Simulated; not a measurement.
The gradient vanishes at this geometry of AlFCl (point group C∞v).

```xyz
3

Al     0.0000     0.0000     0.1616
F      0.0000     0.0000     1.8400
Cl     0.0000     0.0000    -2.0016
```
Charge 0, spin multiplicity 2.

Minimum or saddle, according to PBE-D3(BJ)/def2-TZVP, unrestricted?

Saddle of order 2, 237i, 237i cm⁻¹. Harmonic wavenumbers (cm⁻¹): 237i, 237i, 368, 779. The lowest imaginary mode moves mainly Al1, F2. Stepping along it and relaxing lowers the energy by 0.58 eV: the bonds are kept, in a shape that is bent, 120° (that point against this one: Al–Cl 2.12 against 2.16 Å; sorted bond angles differing by up to 60°), and the point group is then Cs (minimum). The finite-difference Hessian keeps the D3 coordination weights fixed. At the final point <S²> = 0.75.
